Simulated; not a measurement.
Task: Np II, 92 electrons, occupied as [Rn] 5f4 6d1 7s1. All-electron calculation, scalar-relativistic Kohn-Sham, LDA (Slater exchange, VWN5 correlation), spin-polarised, spherical densities, finite nucleus; open shells are filled with parallel spins first (spin-orbit coupling, left out, can overturn this in heavy ions); Fermi nuclear charge, rms radius 5.7436 fm. Program: a radial shooting solver on a logarithmic mesh with Libxc functionals. Some entries of the table are withheld. Estimate them.

| orbital | occ. | eigenvalue (hartree) | <1/r> (bohr^-1) |
|---|---|---|---|
| 1s up | 1 | -4371.082 | 124.9 |
| 1s down | 1 | -4371.082 | 124.9 |
| 2s up | 1 | -821.0433 | 29.45 |
| 2s down | 1 | -821.0420 | 29.45 |
| 2p up | 3 | -680.4018 | 24.48 |
| 2p down | 3 | -680.4006 | 24.48 |
| 3s up | 1 | -208.2497 | 10.85 |
| 3s down | 1 | -208.2359 | 10.85 |
| 3p up | 3 | -169.2928 | 9.454 |
| 3p down | 3 | -169.2786 | 9.454 |
| 3d up | 5 | -135.8733 | 8.763 |
| 3d down | 5 | -135.8616 | 8.763 |
| 4s up | 1 | -53.57760 | 4.741 |
| 4s down | 1 | -53.56680 | 4.741 |
| 4p up | 3 | -40.84666 | 4.161 |
| 4p down | 3 | -40.83661 | 4.161 |
| 4d up | 5 | -28.18176 | 3.759 |
| 4d down | 5 | -28.17074 | 3.760 |
| 4f up | 7 | -14.82055 | 3.418 |
| 4f down | 7 | -14.80536 | 3.419 |
| 5s up | 1 | -12.20364 | 2.149 |
| 5s down | 1 | -12.15498 | 2.153 |
| 5p up | 3 | -8.23431 | 1.851 |
| 5p down | 3 | -8.17252 | 1.855 |
| 5d up | 5 | -4.10137 | 1.536 |
| 5d down | 5 | -4.02593 | 1.541 |
| 6s up | 1 | -2.09980 | 0.9208 |
| 6s down | 1 | -2.01569 | 0.9174 |
| 6p up | 3 | (1) | 0.7296 |
| 6p down | 3 | (2) | 0.7247 |
| 5f up | 4 | -0.42037 | 0.9656 |
| 7s up | 1 | (3) | 0.3456 |
| 5f down | 0 | -0.33747 | 0.9590 |
| 7s down | 0 | (4) | 0.3327 |
| 6d up | 1 | -0.31887 | (5) |
| 6d down | 0 | -0.26070 | (6) |

Result: 
(1) 6p up eigenvalue (hartree): -1.14239
(2) 6p down eigenvalue (hartree): -1.06772
(3) 7s up eigenvalue (hartree): -0.37404
(4) 7s down eigenvalue (hartree): -0.32366
(5) 6d up <1/r> (bohr^-1): 0.4433
(6) 6d down <1/r> (bohr^-1): 0.4285

Cost: the run behind this took 0.19 s on one thread (processor not recorded).
